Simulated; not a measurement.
Ideal-gas functions of FH$_{3}$OSeSi, SMILES `O[SiH](F)[SeH]` at 800 K and 1 bar, from a frequency run at PBE0-D4/def2-TZVP.

Molar mass 145.07 g/mol, point group C1 (symmetry number 1), electronic degeneracy 1, moments of inertia 77.597, 256.181, 310.433 u Å². Harmonic wavenumbers (cm⁻¹, unscaled): 169, 186, 212, 319, 346, 431, 647, 774, 823, 852, 901, 974, 2293, 2441, 3908.

Use S(trans) = R[1.5 ln M + 2.5 ln T − 1.1517]; rotational temperatures θ = 24.2544 K / I; S(rot) = R[ln(√π/σ · √(T³/θAθBθC)) + 1.5]; for each mode x = 1.438777 ν̃/T, S = R[x/(eˣ − 1) − ln(1 − e⁻ˣ)] and H = RT x/(eˣ − 1); 1 cm⁻¹ = 0.0119627 kJ/mol; R = 8.31446 J/(mol·K).

Problem. By hand: the entropy, in J/(mol·K).

Solution. Translation 191.4. Rotation: θ = 0.3126, 0.0947, 0.0781 K, giving 125.8. Vibration, mode by mode: 18.25, 17.46, 16.38, 13.05, 12.39, 10.64, 7.51, 6.20, 5.77, 5.53, 5.16, 4.64, 0.70, 0.56, 0.06, in all 124.3. Electronic 0.0. Sum 441.5 J/(mol·K).

Problem. By hand: H − E and G − E in kJ/mol, counted from the electronic energy.

Solution. Zero-point energy ½ × 15276 × 0.0119627 = 91.4; thermal vibration 49.1; translation, rotation and pV give 4 RT = 26.6. H − E = 167.1 kJ/mol, and G − E = 167.1 − 800 × 441.5/1000 = -186.1 kJ/mol.

Vibration gives 28 % of the entropy. The sum counts one conformer and one mirror image; others add a mixing term.

Wall-clock times of runs on this molecule (7 atoms): PBE0-D4/def2-TZVP relaxation, 23 s; PBE0-D4/def2-TZVP vibrational analysis, 67 s. They ran on 2 threads of Intel Xeon 6975P-C. The hosts were shared with other jobs. The program was a development build.
